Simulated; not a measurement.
Ac57+, 32 electrons, occupied as [Ar] 3d10 4s2 4p2.

Calculated with a radial shooting solver on a logarithmic mesh with Libxc functionals: scalar-relativistic Kohn-Sham, BLYP, spin-unpolarised, spherical densities, finite nucleus; Fermi nuclear charge, rms radius 5.6697 fm.

Energy parts (eV):
part                       energy
total                  -627685.76
kinetic                 738323.40
electron-nucleus      -1463852.34
Hartree                 106436.31
exchange-correlation     -8593.14

Orbitals (lengths in bohr, moments of r in powers of bohr; r(90%) holds 90 % of the orbital's charge):
| orbital | occ. | eigenvalue (eV) | <r^2> | r(90%) | <r> |
|---|---|---|---|---|---|
| 1s | 2 | -110323.8 | 0.0002872 | 0.0264 | 0.01433 |
| 2s | 2 | -23034.29 | 0.004295 | 0.0937 | 0.06011 |
| 2p | 6 | -19884.98 | 0.003771 | 0.0907 | 0.05549 |
| 3s | 2 | -8045.402 | 0.02667 | 0.224 | 0.1527 |
| 3p | 6 | -7153.904 | 0.02791 | 0.231 | 0.1552 |
| 3d | 10 | -6373.700 | 0.02283 | 0.216 | 0.1402 |
| 4s | 2 | -3932.260 | 0.1026 | 0.427 | 0.3020 |
| 4p | 2 | -3596.153 | 0.1112 | 0.446 | 0.3134 |
| 4d | 0 | -3286.226 | 0.1089 | 0.448 | 0.3085 |
| 5s | 0 | -2333.897 | 0.2896 | 0.706 | 0.5088 |

The highest occupied level is 4p at -3596.2 eV. For comparison, the ionisation energy in NIST's Atomic Spectra Database is 3811 eV (theoretical). In exact Kohn-Sham theory the highest level is minus the ionisation energy, but local and semilocal functionals leave it too shallow, through self-interaction and a potential that decays too fast; potentials with the right tail come closer. Summed over all electrons, <r^2> = 0.9086 bohr^2, which gives a Langevin (diamagnetic) susceptibility term of -0.72 x 10^-6 cm^3/mol. The electron density at the nucleus is 5.322e+06 e/bohr^3 (large components only). The density falls to 0.001 e/bohr^3 at r = 0.78 bohr.

Beside tabulated values, note that spin-unpolarised runs miss the spin-polarisation part of the exchange energy of open shells, and scalar-relativistic runs lack spin-orbit coupling.

Run time: the calculation behind this took 4.4 s of wall time on one thread (processor not recorded).
